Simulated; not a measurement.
The numbers below are computed, except where a source is named.
The seaborgium ion Sg2.2+, 103.8 electrons, occupied as [Kr] 4d10 4f14 5s1.8 5p6 5d10 5f14 6s2 6p6 6d3 7s1 (fractional occupations, a model configuration). Level of theory: Dirac Kohn-Sham, PBE, spin-unpolarised, spherical densities, point nucleus; open shells are shared between the two j in proportion to 2j + 1 (a radial shooting solver on a logarithmic mesh with Libxc functionals).

Unscreened Slater integrals over Kohn-Sham orbitals (hartree). Large and small components are both included.

integral,value
"F0(6d5/2,6d5/2)",0.43587
"F2(6d5/2,6d5/2)",0.23193
"F4(6d5/2,6d5/2)",0.15452
"F0(6d5/2,6d3/2)",0.44820
"F2(6d5/2,6d3/2)",0.23781
"G2(6d5/2,6d3/2)",0.23689
"G4(6d5/2,6d3/2)",0.15795
"F0(6d5/2,7s1/2)",0.37660
"G2(6d5/2,7s1/2)",0.14837
"F0(6d5/2,5f7/2)",0.54653
"F2(6d5/2,5f7/2)",0.15840
"F4(6d5/2,5f7/2)",0.078548
"G1(6d5/2,5f7/2)",0.063133
"G3(6d5/2,5f7/2)",0.052880
"G5(6d5/2,5f7/2)",0.041482
"F0(6d3/2,6d3/2)",0.46191
"F2(6d3/2,6d3/2)",0.24577
"F0(6d3/2,7s1/2)",0.38326
"G2(6d3/2,7s1/2)",0.13589
"F0(6d3/2,5f7/2)",0.57539
"F2(6d3/2,5f7/2)",0.17751
"G3(6d3/2,5f7/2)",0.063868
"G5(6d3/2,5f7/2)",0.049658
"F0(7s1/2,7s1/2)",0.34341
"F0(7s1/2,5f7/2)",0.43452
"G3(7s1/2,5f7/2)",0.022048
"F0(5f7/2,5f7/2)",1.0425
"F2(5f7/2,5f7/2)",0.52458
"F4(5f7/2,5f7/2)",0.34632
"F6(5f7/2,5f7/2)",0.25592

Time and hardware: the calculation behind this took 0.3 s of wall time on one thread (processor not recorded).
